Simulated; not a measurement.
Trial structure: SiH2F, start shape: T-shaped, trans H/H.

```xyz
4

Si    -0.4417     0.0000     0.0000
H     -0.4417     0.0000     1.4933
H     -0.4417     0.0000    -1.4933
F      1.3250     0.0000     0.0000
```
Charge 0, spin multiplicity 2.

Level of theory: frozen-core CCSD(T)/def2-TZVP, unrestricted.

After 7 energy evaluations the energy has fallen by 29.7 kcal/mol and the intended bonds are there, in a shape that is trigonal planar. The end point (C2v): first-order saddle, 1120i cm⁻¹. The lowest imaginary mode moves mainly H2, H3. The symmetry of the start probably held the run here.
Followed downhill from there, the structure relaxes by a further 14.5 kcal/mol and now the bonds are those of the previous point, in a shape that is pyramidal, angles summing to 328° (now against before: sorted bond angles differing by up to 18°). The end point (Cs): minimum.

Final geometry:
```xyz
4

Si    -0.0859     0.2807     0.0000
H     -0.6952    -0.2910     1.2261
H     -0.6952    -0.2910    -1.2261
F      1.4762    -0.0870     0.0000
```

At the end point <S²> of the reference = 0.75. Bonds are judged by distance (1.2 times the sum of covalent radii, 1.32 for bridging hydrogen, 1.5 where pieces are held stiffly; atoms across a flat four-ring of two O, N, S or halogen bridges, and doubly bridged s-block atoms, are not joined).
